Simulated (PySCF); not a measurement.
**Spin states and ions at one geometry of [Ac(H2O)3]3+**

PySCF 2.14.0, RKS PBE0, Ac Stuttgart RSC 1997 with ECP60, O def2-SVP, H def2-SVP; non-relativistic Hamiltonian with scalar-relativistic core potentials where named; density fitting; no spin-orbit coupling; singlets restricted, open shells unrestricted. The geometry is relaxed for charge +3, singlet, vacuum:

```xyz
10

Ac    0.0000    0.0000    0.0000
O     2.4816    0.0000    0.0000
H     3.0972   -0.7478    0.1762
H     3.0971    0.7478   -0.1762
O    -1.2408    2.1492    0.0000
H    -0.9010    3.0561    0.1762
H    -2.1962    2.3083   -0.1762
O    -1.2408   -2.1492    0.0000
H    -2.1961   -2.3083    0.1762
H    -0.9010   -3.0561   -0.1762
```

Energies count from the relaxed state; an electron taken off or put on is at rest in vacuum. Charges and spins are Mulliken's.

Task: Order these states by energy, lowest first.
A. charge +3, triplet, vacuum
B. charge +2, doublet, vacuum
C. charge +4, doublet, vacuum
D. charge +3, singlet, vacuum

Result: B (-13.91 eV), D (0.00 eV), A (7.54 eV), C (26.26 eV).

Task: How do charge and spin on the first atom follow?

Result: 
```json
{"state": "charge +3, singlet, vacuum", "spin squared": "0.00", "charge on Ac1 (e)": "2.05", "spin on Ac1 (e)": "0.00", "dipole about the centre of mass (D)": "0.00"}
{"state": "charge +3, triplet, vacuum", "spin squared": "2.01", "charge on Ac1 (e)": "1.39", "spin on Ac1 (e)": "0.96", "dipole about the centre of mass (D)": "0.00"}
{"state": "charge +4, doublet, vacuum", "spin squared": "0.76", "charge on Ac1 (e)": "2.24", "spin on Ac1 (e)": "-0.05", "dipole about the centre of mass (D)": "0.00"}
{"state": "charge +2, doublet, vacuum", "spin squared": "0.75", "charge on Ac1 (e)": "1.21", "spin on Ac1 (e)": "1.00", "dipole about the centre of mass (D)": "0.00"}
```

With an electron taken off (doublet) the charges change, summed by element, by Ac +0.19 e, O +0.52 e, H +0.29 e. The vertical ionisation energy is 26.26 eV, against −ε(HOMO) = 24.24 eV of the relaxed state. The level lies 2.0 eV too high, as is usual for semilocal functionals and global hybrids, which keep a self-interaction error.

With an electron put on (doublet) the charges change, summed by element, by Ac -0.84 e, O +0.04 e, H -0.20 e. The vertical electron affinity is 13.91 eV, against −ε(LUMO) = 15.62 eV of the relaxed state.

Open shells may have lower solutions than those found.

A frequency check found unstable modes (1, the lowest at -23 cm⁻¹), so the relaxed geometry is a saddle point, or these are noise.

Timing: 5 timed runs behind this (inputs of 10 atoms) took 5.9 s to 3.5 min of wall time each (median 24 s), on 4 threads of Arm Neoverse V1. The hosts were shared, so the times are rough.
